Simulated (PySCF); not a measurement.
Compound: C₃H₉BO.
Numbering: `[CH3:1][B:2]([CH3:3])[CH2:4][OH:5]` (hydrogens: H6, H7, H8 on C1; H9, H10, H11 on C3; H12, H13 on C4; H14 on O5)

Method used: PBE0-D3(BJ)/def2-SVP geometry optimisation, gas phase (PySCF 2.14.0).

(1) What internal coordinates does the optimisation give?

Answers

(1) 
```csv
bond,length (Å),order
"C1–B2, B2–C3",1.569,single
B2–C4,1.574,single
C4–O5,1.405,single
C1–H6 and 5 like bonds,1.103,single
"C4–H12, C4–H13",1.115,single
O5–H14,0.961,single
```

Bonds in one row agree within 0.01 Å and their mean is given. Orders are formal, as drawn. A selection of angles:
```csv
angle,degrees
B2–C1–H6,108.7
B2–C1–H8,115.7
H6–C1–H7,104.9
H6–C1–H8,108.2
H7–C1–H8,108.6
C1–B2–C3,122.0
C1–B2–C4,118.5
B2–C3–H10,106.8
B2–C3–H11,110.7
H10–C3–H11,104.2
B2–C4–O5,113.6
B2–C4–H12,106.7
B2–C4–H13,106.3
O5–C4–H12,112.7
H12–C4–H13,104.2
C4–O5–H14,108.8
```

Dihedral angles: C1–B2–C4–O5 179° (antiperiplanar); H14–O5–C4–B2 -178° (antiperiplanar). The mirror-image conformer, all signs reversed, is as good.

The 5 heavy atoms lie in one plane (0.007 Å rms). Of the pairs four or more bonds apart, O5···H11 is among the closest relative to their van der Waals radii: 2.66 Å, 98 % of the sum of Bondi's values. B2 (three-coordinate boron) is planar (angles 122.0°, 119.4° and 118.5°, sum 360.0°, 0.01 Å off the plane of its three neighbours). O5 (alcohol oxygen) is bent (angle 108.8°).

No frequency check. The numbers are those of one conformer (C1–B2–C4–O5 179°, B2–C4–O5–H -178°).

Run time: the PBE0-D3(BJ)/def2-SVP geometry optimisation behind this (14 atoms in its input) took 24 s of wall time on one thread of Arm Neoverse V1, with a peak memory of 0.47 GiB. The host was shared with other jobs.
